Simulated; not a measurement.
Ta+, 72 electrons, occupied as [Xe] 4f14 5d3 6s1. Method: scalar-relativistic Kohn-Sham, r2SCAN, spin-polarised, spherical densities, finite nucleus; open shells are filled with parallel spins first (spin-orbit coupling, left out, can overturn this in heavy ions); meta-GGA in the generalised Kohn-Sham scheme; Fermi nuclear charge, rms radius 5.3507 fm; computed with a radial shooting solver on a logarithmic mesh with Libxc functionals.

Unscreened Slater integrals over Kohn-Sham orbitals (cm^-1). They are taken over the spin-up orbitals.

integral,value
"F0(5d,5d)",95954
"F2(5d,5d)",48438
"F4(5d,5d)",31430
"F0(5d,6s)",75148
"G2(5d,6s)",23563
"F0(5d,4f)",126360
"F2(5d,4f)",27106
"F4(5d,4f)",12506
"G1(5d,4f)",11075
"G3(5d,4f)",9190.3
"G5(5d,4f)",7045.8
"F0(5d,5p)",114620
"F2(5d,5p)",52767
"G1(5d,5p)",60943
"G3(5d,5p)",37189
"F0(6s,6s)",66052
"F0(6s,4f)",86599
"G3(6s,4f)",2826.6
"F0(6s,5p)",81773
"G1(6s,5p)",6752.1
"F0(4f,4f)",317470
"F2(4f,4f)",151830
"F4(4f,4f)",95472
"F6(4f,4f)",68749
"F0(4f,5p)",185510
"F2(4f,5p)",59427
"G2(4f,5p)",27633
"G4(4f,5p)",21846
"F0(5p,5p)",151770
"F2(5p,5p)",81517

Derived for the open shells (J is the average intra-shell exchange parameter used in DFT+U). 5d: Racah B = F2/49 - 5 F4/441 = 632.2 cm^-1, C = 35 F4/441 = 2494 cm^-1, C/B = 3.95, F4/F2 = 0.649, J = (F2 + F4)/14 = 5705 cm^-1.

Timing: the calculation behind this took 0.25 s (wall time) on one thread (processor not recorded).
